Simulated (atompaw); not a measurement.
# neptunium: PAW (atompaw) pseudisation with LDA (PW92), scalar-relativistic reference atom.

neptunium (Np), PAW, made with atompaw 4.2.0.5 (LDA (PW92), scalar-relativistic). Core [Xe] 4f14 5d10, reference 5f4 6s2 6p6 6d1 7s1 7p0 (charge +1). Waves: 6s (bound): rc 1.95 bohr; 7s (bound): rc 3.00 bohr; 6p (bound): rc 2.65 bohr; 7p (bound, empty): rc 3.00 bohr; 6d (bound): rc 2.80 bohr; 6d channel at 0.4 Ry: rc 2.80 bohr; 5f (bound): rc 2.00 bohr; 5f channel at 1.15 Ry: rc 2.00 bohr. Local part: vpsmatchnc scheme with l = 4 at 0 Ry, radius 2.95 bohr. Core correction: smooth core density matched at 2.85 bohr. Augmentation charge: sinc compensation charge, radius 2.35 bohr; PAW radius 3.00 bohr; waves and projectors: custom rrkj vanderbiltortho.

All-electron outer shells of the reference configuration (LDA (PW92), scalar-relativistic, ld1.x):

```json
{"shell": "5p", "level (eV)": "-223.54", "outermost node (bohr)": "0.40", "outermost maximum (bohr)": "0.69"}
{"shell": "5d", "level (eV)": "-110.91", "outermost node (bohr)": "0.42", "outermost maximum (bohr)": "0.78"}
{"shell": "6s", "level (eV)": "-56.44", "outermost node (bohr)": "0.76", "outermost maximum (bohr)": "1.31"}
{"shell": "6p", "level (eV)": "-30.36", "outermost node (bohr)": "0.87", "outermost maximum (bohr)": "1.58"}
{"shell": "5f", "level (eV)": "-10.63", "outermost node (bohr)": "0.43", "outermost maximum (bohr)": "1.02"}
{"shell": "7s", "level (eV)": "-9.73", "outermost node (bohr)": "1.70", "outermost maximum (bohr)": "3.25"}
{"shell": "6d", "level (eV)": "-8.13", "outermost node (bohr)": "1.05", "outermost maximum (bohr)": "2.32"}
{"shell": "7p", "level (eV)": "-5.53", "outermost node (bohr)": "2.14", "outermost maximum (bohr)": "4.34"}
```

(1) Is a potential produced?

## Answers

(1) No. atompaw 4.2.0.5 stopped with "atompaw: The overlap operator has at least one negative eigenvalue!": the overlap operator built from these waves and projectors is not positive definite.

Timing: the atompaw run behind this lasted 22 s of wall time on one thread (processor not recorded).
